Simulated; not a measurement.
All-electron atom: Bh in [Rn] 5f14 6d5 7s2 (the NIST ground configuration).

Method: Dirac Kohn-Sham, PBE, spin-unpolarised, spherical densities, point nucleus; open shells fill j = l - 1/2 first; computed with a radial shooting solver on a logarithmic mesh with Libxc functionals.

Energy parts (hartree):
total: -41885.4103
kinetic: 57886.6532
electron-nucleus: -114284.4916
Hartree: 15154.8748
exchange-correlation: -642.4467

Orbitals (lengths in bohr, moments of r in powers of bohr; <r^-3> diverges for s and p1/2):
| orbital | occ. | eigenvalue (hartree) | <r^4> | <r^-3> |
|---|---|---|---|---|
| 1s1/2 | 2 | -6253.462 | 8.184e-08 | - |
| 2s1/2 | 2 | -1242.772 | 0.00001016 | - |
| 2p1/2 | 2 | -1202.300 | 5.511e-06 | - |
| 2p3/2 | 4 | -892.8513 | 0.00001446 | 62070 |
| 3s1/2 | 2 | -328.2015 | 0.0003646 | - |
| 3p1/2 | 2 | -310.1715 | 0.0003008 | - |
| 3p3/2 | 4 | -236.0993 | 0.0006036 | 16500 |
| 3d3/2 | 4 | -210.0478 | 0.0003671 | 2979 |
| 3d5/2 | 6 | -196.7395 | 0.0004403 | 2062 |
| 4s1/2 | 2 | -91.01388 | 0.006942 | - |
| 4p1/2 | 2 | -82.62187 | 0.006828 | - |
| 4p3/2 | 4 | -61.91405 | 0.01250 | 4725 |
| 4d3/2 | 4 | -49.42599 | 0.01208 | 826.9 |
| 4d5/2 | 6 | -45.94136 | 0.01404 | 553.3 |
| 4f5/2 | 6 | -29.50755 | 0.01204 | 148.0 |
| 4f7/2 | 8 | -28.50316 | 0.01292 | 135.2 |
| 5s1/2 | 2 | -22.28096 | 0.1055 | - |
| 5p1/2 | 2 | -18.70022 | 0.1188 | - |
| 5p3/2 | 4 | -13.01046 | 0.2192 | 1289 |
| 5d3/2 | 4 | -7.95964 | 0.3092 | 199.4 |
| 5d5/2 | 6 | -7.13954 | 0.3655 | 130.4 |
| 5f5/2 | 6 | -1.35701 | 1.163 | 23.02 |
| 5f7/2 | 8 | -1.20724 | 1.316 | 20.50 |
| 6s1/2 | 2 | -3.54994 | 2.179 | - |
| 6p1/2 | 2 | -2.38167 | 3.209 | - |
| 6p3/2 | 4 | -1.36575 | 7.503 | 211.0 |
| 6d3/2 | 4 | -0.18308 | 58.93 | 15.22 |
| 6d5/2 | 1 | -0.12506 | 97.08 | 8.657 |
| 7s1/2 | 2 | -0.26150 | 146.8 | - |

The highest occupied level is 6d5/2 at -3.403 eV. The density falls to 0.001 e/bohr^3 at r = 4.71 bohr.

The run behind this took 0.25 s (wall time) on one thread (processor not recorded).
